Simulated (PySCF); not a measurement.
Species: C₆H₉FO₂.
Geometry (PBE0-D3(BJ)/def2-SVP, Å), atoms numbered from 1 in this order:
```xyz
18
C6H9FO2 angstrom
C      2.6876    0.2275    0.4408
C      1.9181   -0.0197   -0.6156
C      0.4316    0.1672   -0.6315
F      0.0951    0.8250   -1.8059
C     -0.3135   -1.1708   -0.6361
O     -1.6972   -1.0007   -0.5359
C     -2.0311   -0.2578    0.6083
C     -1.3599    1.0954    0.5591
O      0.0453    0.9433    0.4420
H      3.7672    0.0636    0.4069
H      2.2529    0.6146    1.3656
H      2.3349   -0.3995   -1.5538
H     -0.1083   -1.7025   -1.5755
H      0.0788   -1.7730    0.2081
H     -1.7167   -0.7981    1.5253
H     -3.1259   -0.1517    0.6267
H     -1.7418    1.6737   -0.2992
H     -1.5359    1.6674    1.4809
```

A calculation gives these core lines: C 1s: 290.52 (area 1), 290.75 (area 1), 292.25 (area 1), 292.33 (area 1), 292.34 (area 1), 294.29 (area 1) eV; O 1s: 538.58 (area 1), 538.81 (area 1) eV; F 1s: 691.96 eV.

Theory: delta-SCF UKS SCAN, pcX-2 on the ionised atom, pcseg-1 elsewhere, spin-free X2C in PySCF. Geometry: PBE0-D3(BJ)/def2-SVP, one conformer, isolated molecule.

Assign the O 1s lines to atoms.

538.58 eV: O6 (cyclic ether oxygen); 538.81 eV: O9 (cyclic ether oxygen). The 2 O 1s values lie within 0.23 eV of each other; Gaussian lines of 0.5 eV full width would blend them into one maximum.

Bonded neighbours of each site: C1: C (double bond) and 2 H; C2: C (double bond), C and H; C3: F, O and 2 C; F4: C; C5: O, C and 2 H; O6: 2 C; C7: O, C and 2 H; C8: O, C and 2 H; O9: 2 C.

Which effective nuclear charge Zeff reproduces each element's mean 1s value in the hydrogen-like formula E = 13.606 eV × Zeff²?

C (Z = 6): mean 292.1 eV, Zeff = 4.63, Z − Zeff = 1.37; O (Z = 8): mean 538.7 eV, Zeff = 6.29, Z − Zeff = 1.71; F (Z = 9): mean 692.0 eV, Zeff = 7.13, Z − Zeff = 1.87. Means run over the listed sites, weighted by atom count.

Run time: the PySCF run behind this (18 atoms in its input) took 5.1 min (wall time) on one thread of Arm Neoverse N1, with a peak memory of 0.69 GiB. The host was shared with other jobs.
